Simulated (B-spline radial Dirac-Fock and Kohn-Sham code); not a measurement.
EELS cross sections of the Sg N5 edge

System: atomic seaborgium in the configuration [Rn] 5f14 6d4 7s2 (predicted ground configuration). The computed values come from a B-spline atomic structure program: the first Born approximation with generalised oscillator strengths from a Dirac-Hartree-Slater potential (longitudinal and transverse terms; continuum final states only, so no white lines or fine structure). The edge is taken at 1238.3 eV (orbital energy of the model).

Generalised oscillator strength df/dE of the whole subshell in 10⁻³ per eV, against momentum transfer:

```
q (1/a₀)  3 eV above  50 eV above  65 eV above  150 eV above
  0.0400       0.477         2.69         2.77          2.74
  0.0695       0.477         2.68         2.77          2.74
   0.121       0.477         2.68         2.77          2.74
   0.210       0.478         2.68         2.77          2.74
   0.365       0.481         2.67         2.76          2.76
   0.634       0.491         2.64         2.74          2.80
    1.10       0.519         2.55         2.67          2.93
    1.91       0.593         2.31         2.48          3.24
    3.33       0.746         1.77         2.01          3.72
    5.78       0.799         1.08         1.28          3.31
    10.0       0.343        0.535        0.597          1.24
    17.5      0.0380       0.0568       0.0633         0.133
    30.3     0.00156      0.00485      0.00513       0.00662
```

As q goes to zero the values tend to the optical oscillator strength. At 150 eV above the edge the largest value on this grid is at q = 3.33 per a₀; a free electron at rest would take up the loss of 1388 eV at q = 10.1 per a₀, where the Bethe ridge forms once the loss is well above the edge energy.
